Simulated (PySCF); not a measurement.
AlH6OP, neutral, multiplicity 1. Atoms are numbered in the order given.

```xyz
9

Al    -0.8897     0.1201     0.6904
H     -0.6544    -0.9460     1.8626
H     -2.1059    -0.0212    -0.3324
O     -0.2668     1.7206     0.8733
H      0.2424     1.9913     1.6385
P      0.8288    -0.8653    -0.9842
H      2.2010    -1.0172    -0.6544
H      0.9896    -0.1850    -2.2180
H      0.5953    -2.1683    -1.4946
```

Geometry: PBE0-D3(BJ)/def2-SVP.

The numbers are results of HF/def2-TZVPD run with PySCF, not measurements.

ESP charges are fitted to the potential on shells at 1.4 to 2.0 van der Waals radii. Atomic charges (e):

```tsv
atom	ESP fit	IAO
Al1	[?]	0.85
H2	-0.36	-0.29
H3	-0.33	-0.28
O4	-0.83	-0.92
H5	[?]	0.36
P6	[?]	0.38
H7	0.05	-0.03
H8	0.07	-0.03
H9	0.05	-0.03
```

Q: Complete the blanks. (The exact figures need the calculation; the answer reports its results.)

A: 
- Al1, ESP fit: 0.91
- H5, ESP fit: 0.38
- P6, ESP fit: 0.06
